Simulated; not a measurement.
One change: `[SiH3]OB(S)Cl` becomes `SBCl`.

PBE0-D4/def2-TZVP geometries, multiplicity 1. Each molecule was computed in one conformer, which needn't be the lowest.

```csv
property,`[SiH3]OB(S)Cl`
LUMO energy (ωB97M-V/def2-TZVPP) / eV,1.42
HOMO–LUMO gap (PBE/def2-TZVPP) / eV,5.53
zero-point energy (PBE0-D4/def2-TZVP) / kJ/mol,119.3
LUMO energy (PBE/def2-TZVPP) / eV,-1.22
HOMO–LUMO gap (ωB97M-V/def2-TZVPP) / eV,11.61
HOMO energy (PBE0/def2-TZVPP) / eV,-8.00
```

**Question.** Give the same properties after the change, and the shifts. (Best estimate.)

**Answer.** The calculation gave: 
| property | `SBCl` | shift |
| --- | --- | --- |
| LUMO energy (ωB97M-V/def2-TZVPP) / eV | 0.74 | -0.68 |
| HOMO–LUMO gap (PBE/def2-TZVPP) / eV | 4.90 | -0.63 |
| zero-point energy (PBE0-D4/def2-TZVP) / kJ/mol | 62.4 | -56.9 |
| LUMO energy (PBE/def2-TZVPP) / eV | -2.23 | -1.01 |
| HOMO–LUMO gap (ωB97M-V/def2-TZVPP) / eV | 11.20 | -0.41 |
| HOMO energy (PBE0/def2-TZVPP) / eV | -8.32 | -0.32 |

With PBE0 the HOMO falls by 0.32 eV and the LUMO falls by 1.00 eV, so the gap narrows by about 0.68 eV. PBE moves the HOMO by -0.37 eV and ωB97M-V by -0.27 eV. The zero-point energy changes by -56.9 kJ/mol with -12 modes.

Wall times of runs on species here (5 to 9 atoms): PBE0-D4/def2-TZVPP single point (2 runs), 1.3 to 3.6 s each; PBE0-D4/def2-TZVP vibrational analysis (2 runs), 26 s to 2.2 min each. They ran on 2 to 4 threads of Arm Neoverse V1 (where recorded). Some hosts were shared, and the program was a development build.
